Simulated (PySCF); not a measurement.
**Bonding in cis-Sn(OMe2)2F4**

cis-Sn(OMe2)2F4, C4H12F4O2Sn.
Cartesian coordinates in Å at the PBE0-D3(BJ)/def2-SVP level; atoms count from 1:
```xyz
23
C4H12F4O2Sn angstrom
Sn    -1.088   -0.052   -1.109
O     -0.903    0.066    1.147
C     -1.870   -0.696    1.862
C     -0.546    1.292    1.768
H     -1.983   -1.641    1.320
H     -2.832   -0.163    1.895
H     -1.496   -0.884    2.881
H     -1.420    1.958    1.843
H     -0.144    1.081    2.771
H      0.212    1.766    1.137
F     -0.790   -0.193   -3.011
O      1.166   -0.060   -0.880
C      1.867    0.687   -1.868
C      1.833   -1.238   -0.451
H      1.285    1.599   -2.040
H      1.949    0.110   -2.801
H      2.867    0.942   -1.481
H      1.954   -1.942   -1.289
H      2.818   -0.963   -0.041
H      1.208   -1.703    0.317
F     -2.997    0.016   -0.834
F     -0.745    1.862   -0.999
F     -0.895   -1.943   -0.684
```

Bond orders from the PBE0/pcSseg-1 (def2-TZVP on Sn) density (PySCF). Geometry: PBE0-D3(BJ)/def2-SVP; no solvent, vibrations or thermal averaging. Atoms past krypton carry effective core potentials; spin–orbit coupling is left out.

Q: Give the Mayer order of every bond, beside its length.

A: 
```tsv
bond	length (Å)	Mayer order
Sn1–O2	2.266	0.213
Sn1–F11	1.931	0.830
Sn1–O12	2.265	0.213
Sn1–F21	1.930	0.829
Sn1–F22	1.947	0.759
Sn1–F23	1.948	0.759
O2–C3	1.424	0.839
O2–C4	1.420	0.849
C3–H5	1.095	0.946
C3–H6	1.100	0.957
C3–H7	1.101	0.959
C4–H8	1.101	0.960
C4–H9	1.102	0.958
C4–H10	1.094	0.955
O12–C13	1.424	0.840
O12–C14	1.420	0.848
C13–H15	1.095	0.946
C13–H16	1.100	0.957
C13–H17	1.101	0.960
C14–H18	1.101	0.961
C14–H19	1.101	0.958
C14–H20	1.094	0.955
```

By pair of heavy elements: O–Sn: all 2 within 0.02 of one another (0.213 to 0.213). F–Sn: lowest Sn1–F22 and Sn1–F23 (0.759, 1.947 Å), highest Sn1–F11 and Sn1–F21 (0.830, 1.931 Å). C–O: all 4 within 0.02 of one another (0.839 to 0.849). Bonds named together lie within 0.004.

Q: Sum the orders of all bonds at each heavy atom with more than one neighbour.

A: Sn1 3.603, O2 1.901, C3 3.701, C4 3.722, O12 1.901, C13 3.703, C14 3.722. Orders between atoms that aren't bonded are not in these sums.

Mayer orders depend on the basis set.

The run behind these numbers computed NMR shieldings as well. On 2 threads, AMD EPYC 9R45 (x86_64) (shared host), this took 35 s wall, 89 s CPU (with the writing of density and orbital grids) and 2.2 GiB of memory at its peak.
